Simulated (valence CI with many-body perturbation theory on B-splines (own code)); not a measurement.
# Db XLIII: magnetic and hyperfine properties of the levels

Computed by valence CI with perturbative core correlation (CI+MBPT): three valence electrons over a frozen Dirac-Fock core [Kr] 4d10 4f14, a basis of 11 s, 11 p, 9 d, 7 f, 5 g, 2 h, 1 i functions for each j, with the one-electron correlation potential Σ1, the two-electron term Σ2, the three-electron term Σ3, Breit, model QED; selected CI, second order for the rest (own B-spline code, finite nucleus).

The last digits are not significant, and no measured levels were compared; by estimate large intervals hold to a few tenths of a per cent, small ones and those within an open d or f shell to about a per cent. The list stops below the first excitations out of the core. The start configuration was taken from a lighter ion of the sequence.

A/g_I is the dipole constant over the nuclear g factor μ/I (μ in nuclear magnetons, uniformly magnetised nucleus), B/Q the quadrupole constant per barn. Both hold the static response of the core; the bare values leave it out. Large factors of s and p1/2 electrons are usually good to 5 to 10 %; those of open d and f shells near neutrality can be off by tens of per cent, and small factors of p3/2, d and f electrons come from cancelling terms and can be off by a factor of two or in sign, in half-filled shells by more. B is blank for J = 1/2, where it vanishes, and for nearly pure S terms. Energies count from the lowest level.

Levels are named by their leading jj configuration (3d3/2^4 stands for four electrons in 3d with j = 3/2), which in mixed levels can hold well under half, so a name can repeat and another be missing. Letters in brackets count levels of one name in rising energy.

| Level | E (eV) | g | A/g_I (MHz) | A/g_I bare | B/Q (MHz/b) | B/Q bare |
| --- | --- | --- | --- | --- | --- | --- |
| (5s^2 5p1/2) J=1/2 | 0.00 | 0.660 | 1400000 | 1350000 |  |  |
| (5s 5p1/2^2) J=1/2 | 96.53 | 2.081 | 3650000 | 3520000 |  |  |
| (5s^2 5p3/2) J=3/2 | 176.34 | 1.330 | 60300 | 55700 | 147000 | 141000 |
| (5s 5p1/2 5p3/2) J=3/2 [a] | 261.86 | 1.633 | 714000 | 685000 | 121000 | 116000 |
| (5s 5p1/2 5p3/2) J=5/2 | 268.78 | 1.341 | 1040000 | 1010000 | 120000 | 114000 |
| (5s 5p1/2 5p3/2) J=3/2 [b] | 277.30 | 1.017 | 74200 | 69300 | 79400 | 76000 |
| (5s 5p1/2 5p3/2) J=1/2 | 277.98 | 1.288 | -1550000 | -1500000 |  |  |

Timing: the run behind this took 79 s on one thread of Intel Xeon Platinum 8488C (Sapphire Rapids). The host was shared with other jobs.
